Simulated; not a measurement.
A set of 12 reactions (group exchange), with CCSD(T)/CBS values in kJ/mol:

```json
{"reaction": "`[AlH2][CH2]C(Cl)Cl` + `N[SiH2]F` → `N[SiH](F)[CH2][AlH2]` + `ClCCl`", "ΔE": "-55.7"}
{"reaction": "`NBO[SiH2]F` + `[SiH3][SeH]` → `NB[SiH2][SeH]` + `O[SiH2]F`", "ΔE": "128.6"}
{"reaction": "`[Cl][GeH2][GeH3]` + `C[SiH2][GaH2]` → `C[SiH]([GaH2])[GeH2][GeH3]` + HCl", "ΔE": "32.2"}
{"reaction": "`[Cl][GaH2]` + `C=O` → `O=[CH][GaH2]` + HCl", "ΔE": "153.8"}
{"reaction": "`[CH3][Al]([F])[CH2]F` + `[CH3][AlH][C]#N` → `[CH3][Al]([CH3])[C]#N` + `F[CH2][AlH][F]`", "ΔE": "4.8"}
{"reaction": "`C[Si](O)(S)BF` + `N=C(N)Cl` → `N=C(N)BF` + `C[Si](O)(S)Cl`", "ΔE": "-196.6"}
{"reaction": "`OB(F)[SiH2][SiH3]` + `C[CH2][GeH3]` → `C[CH2][GeH2][SiH3]` + `OB(F)[SiH3]`", "ΔE": "-8.5"}
{"reaction": "`C[SiH](Cl)Cl` + `O[SiH2]CCl` → `C[SiH](Cl)[SiH2]O` + `ClCCl`", "ΔE": "186.7"}
{"reaction": "`FC1([TeH])CO1` + `CC` → `CC[TeH]` + `FC1CO1`", "ΔE": "-12.0"}
{"reaction": "`F[SiH2][CH2][SnH2][F]` + `CCN` → `[CH3][SnH2][F]` + `NCC[SiH2]F`", "ΔE": "16.7"}
{"reaction": "`[SiH3]C[SiH2]C=S` + `[Cl][SnH3]` → `[SiH3][CH2][SnH2][Cl]` + `[SiH3]C=S`", "ΔE": "9.0"}
{"reaction": "`[AlH2][SiH2]CS[SiH3]` + `[CH3][SnH3]` → `[AlH2][SiH2][CH2][SnH3]` + `CS[SiH3]`", "ΔE": "10.7"}
```

Gas-phase electronic energies from the program, PBE0-D4/def2-TZVP geometries. CCSD(T)/CBS is the MP2 limit (def2-TZVPP, def2-QZVPP) plus CCSD(T) − MP2 in def2-TZVPP, frozen cores. This one scheme is used for every species. Functionals use def2-TZVPP. B3LYP here is the variant with VWN-RPA as its local correlation; programs differ in this. def2 core potentials past Kr. For Ga, Ge, Se, Sn, Te outer-core shells are correlated without core-valence functions, which leaves a few kJ/mol of doubt a bond. Scalar relativity is left out up to krypton. Each species was taken in one conformer, which may not be the lowest. Close contacts that the SMILES don't draw, and that count in the energies: Cl···Al 2.53 Å in `[AlH2][CH2]C(Cl)Cl`; Al···F 2.03 Å in `N[SiH](F)[CH2][AlH2]`; S···Al 2.52 Å in `[AlH2][SiH2]CS[SiH3]`; H···Al 1.96 Å in `[AlH2][SiH2][CH2][SnH3]`.

Task: Give the mean, mean absolute and largest difference (level minus CCSD(T)/CBS, kJ/mol) for: r2SCAN-D4, PBE0-D4, B3LYP-D4, ωB97X-V, PBE, r2SCAN, PBE0, B3LYP, HF/def2-TZVPP, MP2/def2-TZVPP, CCSD/def2-TZVPP, CCSD(T)/def2-TZVPP, SCS-MP2/def2-QZVPP, MP2/CBS(def2). (Estimate.)

Result: the program gave:
| level | mean | mean absolute | largest |
| --- | --- | --- | --- |
| r2SCAN-D4 | 2.8 | 3.8 | 11.3 |
| PBE0-D4 | 1.0 | 5.2 | 14.1 |
| B3LYP-D4 | 2.5 | 4.6 | 10.4 |
| ωB97X-V | 2.9 | 4.5 | 12.1 |
| PBE | 0.3 | 8.6 | 25.6 |
| r2SCAN | 3.0 | 3.9 | 11.2 |
| PBE0 | 1.4 | 5.2 | 14.8 |
| B3LYP | 3.0 | 5.1 | 18.4 |
| HF/def2-TZVPP | 7.6 | 11.3 | 40.2 |
| MP2/def2-TZVPP | 2.0 | 2.8 | 9.0 |
| CCSD/def2-TZVPP | 1.4 | 2.1 | 5.3 |
| CCSD(T)/def2-TZVPP | 1.0 | 1.5 | 4.0 |
| SCS-MP2/def2-QZVPP | 2.2 | 3.4 | 10.4 |
| MP2/CBS(def2) | 1.0 | 3.0 | 10.3 |

The largest T1 diagnostic in the set is 0.017, for `O=[CH][GaH2]` (customary mark 0.02).

CCSD(T)/CBS is a level of theory with its own doubt, and the functionals carry their triple-zeta basis error, so these figures describe this set and don't rank the functionals.

Wall-clock times of runs on species here (2 to 16 atoms): PBE0-D4/def2-TZVPP single point (46 runs), 0.2 to 7.5 s each on 2 to 4 threads, plus one NVIDIA H100 GPU for 3 of the runs; r2SCAN-D4/def2-TZVPP single point (46 runs), 0.6 to 10 s each on 2 to 4 threads, plus one NVIDIA H100 GPU for 3 of the runs; wB97X-V/def2-TZVPP single point (46 runs), 0.6 to 16 s each on 2 to 4 threads, plus one NVIDIA H100 GPU for 3 of the runs; MP2/def2-QZVPP single point (39 runs), 3.4 to 46 s each on 2 to 4 threads, plus one NVIDIA H100 GPU for 4 of the runs; PBE0-D4/def2-TZVP relaxation (46 runs), 0.65 s to 2.5 min each on 2 to 4 threads, plus one NVIDIA H100 GPU for 4 of the runs; PBE0-D4/def2-TZVP vibrational analysis (32 runs), 1.5 s to 4.1 min each on 2 to 4 threads, plus one NVIDIA H100 GPU for one of the runs. They ran on various AMD EPYC, Arm Neoverse and Intel Xeon processors (where recorded). Some hosts and some GPUs were shared, and the program was a development build.
